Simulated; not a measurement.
Calculation: all-electron SC-NEVPT2@CASSCF(2e,2o)/aug-cc-pVTZ // PBE0-D3(BJ)/def2-TZVPD.

Input:
```yaml
crystal:
  periodic: [false, false, false]
  atoms:
    - { symbol: N, position_ang: [3.297851, -0.591456, 0.330975] }
    - { symbol: C, position_ang: [2.153584, -0.334301, 0.453432] }
    - { symbol: B, position_ang: [0.743544, -0.002591, 0.656322] }
    - { symbol: Si, position_ang: [-1.077696, 0.181205, 0.088921] }
    - { symbol: H, position_ang: [-1.769966, -1.076077, -0.386995] }
    - { symbol: H, position_ang: [-2.006791, 0.678574, 1.164667] }
    - { symbol: H, position_ang: [-1.340522, 1.144649, -1.046222] }
basis:
  gaussian: { orbitals: aug-cc-pVTZ }
correlation:
  method: sc_nevpt2
  active_space: { window: { electrons: 2, orbitals: 2 } }
total_charge: -1
magnetization:
  spin_polarized: false
  initial_magnetization: 2
```

Output:

```
WARN dft: RAYON_NUM_THREADS=2 ignored (pool sized by the plan → 2); use --threads N
Functional definition: HF
1478 factors; integrals over basis functions are off by at most 1.2e-3 eV
mean field evaluation 1: about -11091.1862 eV, gradient 2.1e1 eV
mean field evaluation 2: about -11091.1957 eV, gradient 2.1e1 eV
mean field evaluation 4: about -11093.6700 eV, gradient 6.5e0 eV
mean field evaluation 8: about -11093.8863 eV, gradient 4.5e-1 eV
mean field -11093.89361352 eV, -407.6930705855 hartree, gradient 4.4e-6 eV, S^2 2.000000; 0 other end points of the search recorded, 0 dependent functions left out
reference -11093.89361352 eV, -407.6930705855 hartree; 19, 17 occupied and 238, 240 virtual orbitals, 1478 factors
state -11093.89361352 eV, -407.6930705855 hartree
state -11093.89361352 eV, -407.6930705855 hartree; corrected -11109.30727488 eV, -408.2595121928 hartree
Total energy: -11109.30727488 eV, -408.2595121928 hartree
```
